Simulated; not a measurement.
Ideal-gas functions of CH4FSSn (`C[S][SnH][F]`) radical at 500 K and 1 bar, from a frequency run at PBE0-D4/def2-TZVP.

Molar mass 185.82 g/mol, point group C1 (symmetry number 1), electronic degeneracy 2, moments of inertia 98.444, 253.983, 333.676 u Å². Harmonic wavenumbers (cm⁻¹, unscaled): 61, 109, 131, 187, 344, 462, 497, 580, 719, 967, 985, 1348, 1465, 1477, 1759, 3069, 3160, 3173.

Use S(trans) = R[1.5 ln M + 2.5 ln T − 1.1517]; rotational temperatures θ = 24.2544 K / I; S(rot) = R[ln(√π/σ · √(T³/θAθBθC)) + 1.5]; for each mode x = 1.438777 ν̃/T, S = R[x/(eˣ − 1) − ln(1 − e⁻ˣ)] and H = RT x/(eˣ − 1); 1 cm⁻¹ = 0.0119627 kJ/mol; R = 8.31446 J/(mol·K).

Question: By hand: the entropy, in J/(mol·K).

Answer: Translation 184.8. Rotation: θ = 0.2464, 0.0955, 0.0727 K, giving 121.2. Vibration, mode by mode: 22.79, 17.99, 16.48, 13.57, 8.73, 6.53, 6.01, 4.96, 3.61, 2.06, 1.97, 0.85, 0.65, 0.63, 0.32, 0.01, 0.01, 0.01, in all 107.2. Electronic 5.8. Sum 419.0 J/(mol·K).

Question: By hand: H − E and G − E in kJ/mol, counted from the electronic energy.

Answer: Zero-point energy ½ × 20493 × 0.0119627 = 122.6; thermal vibration 25.6; translation, rotation and pV give 4 RT = 16.6. H − E = 164.8 kJ/mol, and G − E = 164.8 − 500 × 419.0/1000 = -44.7 kJ/mol.

Vibration gives 26 % of the entropy, 57.3 J/(mol·K) of it from the modes under 150 cm⁻¹: soft modes count most, and the harmonic formula is weakest for them. The sum counts one conformer and one mirror image; others add a mixing term.

Wall-clock times of runs on this molecule (8 atoms): PBE0-D4/def2-TZVP relaxation, 94 s; PBE0-D4/def2-TZVP vibrational analysis, 3.3 min. They ran on 4 threads of Arm Neoverse N1. The hosts were shared, so the times are rough. The program was a development build.
